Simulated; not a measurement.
(Et2Al-mu-PSiH3)2 (C8H32Al2P2Si4), relaxed as a singlet with RKS PBE-D4/def2-SVP, starting from the GFN2-xTB geometry. Force threshold 0.03 eV/Å.

Single mean-field runs in def2-SVP are fitted with def2-universal-jkfit.

Start:

```xyz
48

Al    1.509   -1.120    0.483
C     2.211   -0.849    2.348
C     1.157   -0.210    3.264
C     2.196   -2.277   -1.004
C     3.707   -2.073   -1.195
P     1.377    1.220   -0.437
Si    2.244    1.480   -2.474
Si    2.230    2.898    0.759
Al   -1.091    1.061   -0.428
C    -1.639    0.954   -2.359
C    -3.097    0.533   -2.593
C    -1.846    2.160    1.073
C    -3.372    1.997    1.151
P    -0.970   -1.280    0.432
Si   -2.217   -1.771    2.217
Si   -1.549   -2.833   -1.064
H     2.604   -1.753    2.831
H     3.073   -0.163    2.284
H     0.398   -0.944    3.537
H     0.654    0.608    2.737
H     1.594    0.189    4.181
H     2.013   -3.348   -0.825
H     1.695   -2.060   -1.963
H     3.925   -1.022   -1.394
H     4.098   -2.664   -2.025
H     4.245   -2.357   -0.291
H     3.700    1.594   -2.352
H     1.895    0.325   -3.301
H     1.719    2.712   -3.071
H     1.447    3.064    1.982
H     2.177    4.119   -0.050
H     3.627    2.600    1.086
H    -0.986    0.240   -2.892
H    -1.472    1.916   -2.870
H    -3.323    0.426   -3.655
H    -3.780    1.272   -2.175
H    -3.301   -0.421   -2.103
H    -1.424    1.874    2.051
H    -1.618    3.232    0.969
H    -3.797    2.530    2.003
H    -3.841    2.379    0.245
H    -3.638    0.942    1.242
H    -3.586   -2.029    1.760
H    -2.201   -0.647    3.152
H    -1.686   -2.978    2.858
H    -0.993   -4.127   -0.655
H    -3.012   -2.937   -1.078
H    -1.056   -2.464   -2.391
```

```csv
step,energy (eV),largest force component (eV/Å),SCF passes
1,-72033.1910,0.736,19
2,-72033.5907,0.407,18
3,-72033.6311,0.111,18
4,-72033.6385,0.061,20
5,-72033.6437,0.055,19
6,-72033.6456,0.052,20
7,-72033.6464,0.054,20
8,-72033.6471,0.046,20
9,-72033.6478,0.026,19
10,-72033.6485,0.041,19
11 (rejected),-72033.6483,0.148,21
12,-72033.6491,0.031,21
13,-72033.6497,0.037,19
14,-72033.6500,0.057,19
15,-72033.6503,0.033,13
16,-72033.6506,0.010,14
17,-72033.6510,0.035,20
18 (rejected),-72033.6483,0.217,18
19,-72033.6515,0.052,19
20 (rejected),-72033.6515,0.088,20
21,-72033.6521,0.027,20
22,-72033.6522,0.041,19
23,-72033.6531,0.031,19
24,-72033.6533,0.057,19
25,-72033.6538,0.037,13
26,-72033.6541,0.027,13
```

Force components are those of the run's own axes.

End:

```xyz
48

Al    1.494   -1.132    0.527
C     2.044   -1.067    2.431
C     1.388    0.002    3.318
C     2.341   -2.310   -0.833
C     3.836   -2.030   -1.058
P     1.312    1.150   -0.417
Si    2.161    1.322   -2.497
Si    2.163    2.926    0.679
Al   -1.146    1.089   -0.490
C    -1.782    1.110   -2.372
C    -3.229    0.628   -2.568
C    -1.898    2.150    1.012
C    -3.402    1.931    1.244
P    -0.958   -1.250    0.282
Si   -2.140   -1.833    2.109
Si   -1.490   -2.787   -1.276
H     1.860   -2.082    2.854
H     3.153   -0.949    2.447
H     0.281   -0.096    3.342
H     1.601    1.030    2.954
H     1.736   -0.039    4.373
H     2.191   -3.364   -0.505
H     1.786   -2.224   -1.794
H     4.015   -0.992   -1.412
H     4.293   -2.707   -1.813
H     4.425   -2.149   -0.124
H     3.660    1.433   -2.454
H     1.767    0.088   -3.259
H     1.603    2.539   -3.182
H     1.258    3.268    1.829
H     2.238    4.099   -0.264
H     3.544    2.624    1.194
H    -1.088    0.493   -2.988
H    -1.665    2.148   -2.762
H    -3.544    0.632   -3.634
H    -3.955    1.262   -2.016
H    -3.374   -0.409   -2.197
H    -1.325    1.910    1.936
H    -1.691    3.228    0.818
H    -3.793    2.503    2.114
H    -4.005    2.237    0.363
H    -3.644    0.862    1.433
H    -3.573   -2.087    1.729
H    -2.070   -0.707    3.100
H    -1.569   -3.080    2.728
H    -0.897   -4.125   -0.928
H    -2.984   -2.931   -1.383
H    -0.929   -2.315   -2.587
```

By distances, no bond broke or formed. The bond that changes most is Si8–H31, from 1.47 to 1.51 Å (atoms count from 1).

The force fell under the threshold at step 9, but the optimiser went on and released 0.006 eV more. No frequencies were taken in this run, so the end may be a saddle point.

It took 90 s on 2 threads of AMD EPYC 7R13 on a shared host and a share (18 GiB) of an NVIDIA H100 80GB HBM3, peak host memory 0.86 GiB.
